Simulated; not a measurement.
Values are calculated unless marked as measured or tabulated.
All-electron atom: Sn28+ in [Ar] 3d4. Level of theory: scalar-relativistic Kohn-Sham, PBE, spin-polarised, spherical densities, finite nucleus; open shells are filled with parallel spins first (spin-orbit coupling, left out, can overturn this in heavy ions); Fermi nuclear charge, rms radius 4.6519 fm (a radial shooting solver on a logarithmic mesh with Libxc functionals).

Local quantities along the radius. ELF = 1/(1 + alpha^2) is the electron localisation function; alpha = (tau - tau_W)/tau_unif compares the Pauli kinetic energy density with that of the uniform gas (summed over spins); -r V(r) is the screened charge that the Kohn-Sham potential of spin up presents (atomic units). tau is taken from the large components.

r (bohr)	ELF	alpha	-r V(r)
0.001624	0.999	0.02359	49.71
0.001831	0.999	0.02392	49.66
0.002064	0.999	0.02440	49.61
0.002327	0.999	0.02503	49.56
0.002624	0.999	0.02584	49.49
0.002958	0.999	0.02687	49.42
0.003336	0.999	0.02815	49.34
0.003761	0.999	0.02975	49.25
0.00424	0.999	0.03172	49.15
0.004781	0.999	0.03416	49.04
0.00539	0.999	0.03719	48.91
0.006078	0.998	0.04099	48.77
0.006908	0.998	0.04616	48.60
0.007788	0.997	0.05238	48.42
0.008781	0.996	0.06043	48.22
0.009901	0.995	0.07099	48.00
0.01116	0.993	0.08507	47.75
0.01259	0.989	0.1042	47.48
0.01419	0.983	0.1306	47.18
0.016	0.973	0.1677	46.85
0.01804	0.953	0.2209	46.48
0.02034	0.919	0.2977	46.09
0.02293	0.857	0.4090	45.66
0.02586	0.757	0.5673	45.19
0.02916	0.621	0.7813	44.68
0.03287	0.480	1.040	44.13
0.03706	0.374	1.293	43.54
0.04179	0.324	1.445	42.90
0.04712	0.332	1.420	42.24
0.05312	0.396	1.235	41.55
0.0599	0.505	0.9895	40.83
0.06753	0.627	0.7721	40.08
0.07614	0.722	0.6199	39.30
0.08585	0.777	0.5357	38.48
0.0968	0.789	0.5168	37.64
0.1091	0.752	0.5740	36.79
0.1231	0.645	0.7425	35.94
0.1387	0.466	1.070	35.08
0.1564	0.305	1.510	34.23
0.1764	0.248	1.739	33.42
0.1989	0.313	1.482	32.67
0.2242	0.486	1.028	31.97
0.2528	0.671	0.7000	31.30
0.285	0.780	0.5312	30.69
0.324	0.823	0.4636	30.11
0.3653	0.819	0.4703	29.65
0.4118	0.773	0.5415	29.27
0.4643	0.668	0.7044	28.95
0.5236	0.482	1.037	28.73
0.5903	0.249	1.737	28.62
0.6656	0.082	3.349	28.56
0.7504	0.017	7.533	28.44
0.8461	0.002	20.08	28.30
0.954	0.000	64.52	28.18
1.076	0.000	254.6	28.09
1.213	0.000	1259	28.04

On this mesh the ELF has minima near r = 0.042, 0.18 bohr, which separate the shells, and maxima near 0.097 (0.79), 0.32 (0.82).

The run behind this took 0.18 s (wall time) on one thread of Arm Neoverse N1. The host was shared, so the time is rough.
